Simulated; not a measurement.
Reactions of CH7AlGe, SMILES `[AlH2][CH2][GeH3]`.

Calculated with an electronic-structure code (gas phase, PBE0-D4/def2-TZVP geometries, no zero-point term in ΔE). CCSD(T)/CBS adds triple-zeta CCSD(T) − MP2 to the extrapolated MP2 energy (def2 sets, frozen cores). This one scheme is used for every species. For Ge outer-core shells are correlated without core-valence functions, which leaves a few kJ/mol of doubt a bond. Scalar relativity is left out up to krypton. One conformer a species, not always the lowest.

Problem. Order these by ΔE at CCSD(T)/CBS, lowest first. (Estimate.)
A. `[AlH2][CH2][GeH3]` + `CC1(O)C=C1` → `C[C]1([AlH2])C=C1` + `O[CH2][GeH3]`
B. `[AlH2][CH2][GeH3]` + dimethylamine → `C[N](C)[AlH2]` + `[CH3][GeH3]`
C. `[AlH2][CH2][GeH3]` + `CS[SiH3]` → `[SiH3]S[CH2][GeH3]` + `[CH3][AlH2]`
D. `[AlH2][CH2][GeH3]` + `[OH][GeH]([F])[GeH3]` → `[OH][GeH]([GeH3])[GeH3]` + `F[CH2][AlH2]`
E. `[AlH2][CH2][GeH3]` + `F[SiH2]F` → `F[SiH](F)[CH2][GeH3]` + `[AlH3]`
F. `[AlH2][CH2][GeH3]` + `BC` → `B[CH2][AlH2]` + `[CH3][GeH3]`

Solution. B (-21.4 kcal/mol), F (-6.6 kcal/mol), E (-1.4 kcal/mol), C (+3.0 kcal/mol), A (+21.1 kcal/mol), D (+38.7 kcal/mol).

Largest T1 diagnostic: 0.012, for `C[N](C)[AlH2]`.

Wall times of runs on species here: PBE0-D4/def2-TZVP vibrational analysis (15 runs), 4.1 s to 5.2 min each. They ran on 2 to 4 threads of various AMD EPYC and Arm Neoverse processors (where recorded). Some shared hosts; development build.
